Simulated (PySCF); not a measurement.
Compound: nitrosyl bromide, BrNO.
SMILES: `O=NBr`

The calculation used PBE0-D3(BJ)/def2-SVP geometry optimisation, gas phase (PySCF 2.14.0).

Take the most abundant isotopes and a rigid rotor. 

Task: What are A, B and C (cm⁻¹)?

Result: Ia = 5.77, Ib = 134.03, Ic = 139.80 u·Å²; 505379 MHz·u·Å²/I gives 87564, 3771 and 3615 MHz, that is A = 2.92083, B = 0.12577, C = 0.12058 cm⁻¹.

Task: What kind of rotor is it?

Result: A near-prolate asymmetric top: κ = (2 × 3771 − 87564 − 3615)/(87564 − 3615) = -1.00.

Task: Give the coordinates in the principal-axis frame, origin at the centre of mass.

Result: The sense of each axis is arbitrary; atoms in the order of the calculation.
```json
{"atom": "O1", "mass (u)": "15.995", "a (Å)": "-2.111", "b (Å)": "0.341", "c (Å)": "0.000"}
{"atom": "N2", "mass (u)": "14.003", "a (Å)": "-1.387", "b (Å)": "-0.526", "c (Å)": "0.000"}
{"atom": "Br3", "mass (u)": "78.918", "a (Å)": "0.674", "b (Å)": "0.024", "c (Å)": "0.000"}
```

Task: Which lines would a microwave search look for?

Result: The dipole components are |μa| = 1.82 D, |μb| = 0.06 D, |μc| = 0.00 D; the mirror of this Cs structure is the ab plane, so μc vanishes by symmetry and there are no c-type lines. The squared components, which scale the intensities, stand as 1.00 : 0.00 (a : b). Some lines, for components of 0.1 D or more:

| type | branch | J(Ka,Kc) | MHz | lower level (cm⁻¹) |
| --- | --- | --- | --- | --- |
| a | Q | 2(1,1) ← 2(1,2) | 467 | 3.529 |
| a | Q | 3(1,2) ← 3(1,3) | 934 | 4.260 |
| a | R | 1(0,1) ← 0(0,0) | 7386 | 0.000 |
| a | R | 2(1,2) ← 1(1,1) | 14616 | 3.041 |
| a | R | 3(1,3) ← 2(1,2) | 21923 | 3.529 |
| a | R | 3(0,3) ← 2(0,2) | 22156 | 0.739 |
| a | R | 3(2,2) ← 2(2,1) | 22157 | 11.930 |
| a | R | 4(0,4) ← 3(0,3) | 29540 | 1.478 |
| a | R | 4(2,3) ← 3(2,2) | 29542 | 12.669 |
| a | R | 4(3,2) ← 3(3,1) | 29543 | 26.657 |
| a | R | 4(3,1) ← 3(3,0) | 29543 | 26.657 |
| a | R | 4(1,3) ← 3(1,2) | 29853 | 4.291 |
| a | R | 5(1,4) ← 4(1,3) | 37316 | 5.287 |

Task: Estimate the classical rotational partition function at 200 K, 298.15 K and 500 K.

Result: Point group Cs, symmetry number σ = 1; q = (√π/σ)·√((kT/h)³/(ABC)), k/h = 20836.6 MHz/K: 13800 at 200 K, 25100 at 298.15 K, 54600 at 500 K.

PBE0-D3(BJ)/def2-SVP frequencies: not computed here. These are rigid-rotor constants of the computed structure; measured ground-state constants (B0) also hold zero-point vibration. Quadrupole hyperfine structure (14N, 79Br) is left out.

Cost: the PBE0-D3(BJ)/def2-SVP geometry optimisation behind this (3 atoms in its input) needed 3.6 s (wall time) on one thread of Intel Xeon 6975P-C, with a peak memory of 0.28 GiB. The host was shared with other jobs, which can slow a run.
